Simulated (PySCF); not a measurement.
## Er(HCOO)3: from a saddle point downhill

PySCF 2.14.0, RKS PBE, Er lcecp-1-SVP with ECP57, O def2-SVP, C def2-SVP, H def2-SVP; non-relativistic Hamiltonian with scalar-relativistic core potentials where named; density fitting; no spin-orbit coupling. Relaxed within the symmetry of its start, the geometry (D3h) is

```xyz
13

Er    0.0000    0.0000    0.0000
O     2.0295    0.0000    1.1127
O     2.0295    0.0000   -1.1127
C     2.6541    0.0000    0.0000
H     3.7735    0.0000    0.0000
O    -1.0148    1.7576    1.1127
O    -1.0148    1.7576   -1.1127
C    -1.3271    2.2985    0.0000
H    -1.8868    3.2679    0.0000
O    -1.0148   -1.7576    1.1127
O    -1.0148   -1.7576   -1.1127
C    -1.3270   -2.2986    0.0000
H    -1.8867   -3.2680    0.0000
```

and its lowest harmonic modes are -70, -20, -20, 54, 74, 74 cm⁻¹ (negative: unstable). It was moved along the lowest mode and relaxed again, within the group D3 that the move left.

(1) Where does it end, and how much lower?

(2) How do the contacts change?

(3) Is the end a minimum?

An lcecp potential fixes the number of 4f electrons, so in runs with it no electron can move into or out of that shell.

State: singlet in the valence, with the 4f electrons in the core potential.

## Answers

(1) In D3, 0.014 eV lower, after 4 steps:
```xyz
13

Er    0.0000    0.0000    0.0000
O     2.0282    0.2396    1.0863
O     2.0282   -0.2395   -1.0863
C     2.6532    0.0000    0.0000
H     3.7726    0.0000    0.0000
O    -1.2216    1.6367    1.0863
O    -0.8067    1.8762   -1.0863
C    -1.3266    2.2977    0.0000
H    -1.8864    3.2672    0.0000
O    -0.8066   -1.8762    1.0863
O    -1.2215   -1.6367   -1.0863
C    -1.3266   -2.2978    0.0000
H    -1.8863   -3.2672    0.0000
```

(2) 
```tsv
contact	saddle (Å)	end (Å)
Er1–O2 (HCOO)	2.315	2.313
Er1–O6 (HCOO)	2.315	2.313
Er1–O10 (HCOO)	2.315	2.313
Er1–O7 (HCOO)	2.315	2.313
```


(3) Yes; lowest modes 61, 65, 65, 70, 80, 80 cm⁻¹.

Cost: 4 timed runs behind this (inputs of 13 atoms) took 49 s to 2.9 min of wall time each, on 4 threads of AMD EPYC 7R43 (Zen 3). The hosts were shared with other jobs, which can slow a run.
